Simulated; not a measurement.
Q: All-electron calculation, scalar-relativistic Kohn-Sham, LB94 model potential, spin-unpolarised, spherical densities, finite nucleus; Fermi nuclear charge, rms radius of each element as measured or else 0.836 A^(1/3) + 0.57 fm. Program: a radial shooting solver on a logarithmic mesh with Libxc functionals. Response by self-consistent Sternheimer equations with the Hartree and adiabatic LDA kernel, the relativistic mass of each level held fixed and spin-orbit coupling left out. For heavy and open-shell atoms this level of theory can miss by tens of per cent. Rank As+, O3+, Al3+, Mg2+, No, Hs (NIST ground configurations) by static dipole polarisability, largest first.

A: No 72.83, Hs 38.76, As+ 15.18, O3+ 1.313, Mg2+ 0.4977, Al3+ 0.2786 bohr^3.

Timing: 6 timed runs behind this took 0.2 to 2.2 s of wall time each (median 0.41 s), on one thread (processor not recorded).
